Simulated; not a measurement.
Bk LIII, 45 electrons, occupied as [Kr] 4d9 (the NIST ground configuration).

Method: non-relativistic Kohn-Sham, LDA (Slater exchange, Perdew-Wang correlation), spin-unpolarised, spherical densities, point nucleus; relativity is left out, which matters for an element this heavy; computed with a radial shooting solver on a logarithmic mesh with Libxc functionals.

Energy parts (hartree):
total: -27189.1988
kinetic: 27184.7579
electron-nucleus: -59821.2124
Hartree: 5801.5738
exchange-correlation: -354.3180

Orbitals (lengths in bohr, moments of r in powers of bohr):
orbital,occ.,eigenvalue (hartree),<r^4>,<1/r>
1s,2,-4213.564,2.651e-07,96.40
2s,2,-817.2844,0.00004105,22.91
2p,6,-795.2591,0.00002535,22.97
3s,2,-277.6976,0.001228,9.183
3p,6,-267.1223,0.001054,9.146
3d,10,-247.4907,0.0006587,9.076
4s,2,-128.9322,0.01698,4.581
4p,6,-124.0084,0.01649,4.532
4d,9,-115.1165,0.01478,4.436

The highest occupied level is 4d at -3132.5 eV. The electron density at the nucleus is 6.592e+05 e/bohr^3. Summed over all electrons, <r^2> = 2.226 bohr^2, which gives a Langevin (diamagnetic) susceptibility term of -1.76 x 10^-6 cm^3/mol. Virial ratio -V/T = 2.00016.

The calculation behind this needed 0.09 s (wall time) on one thread (processor not recorded).
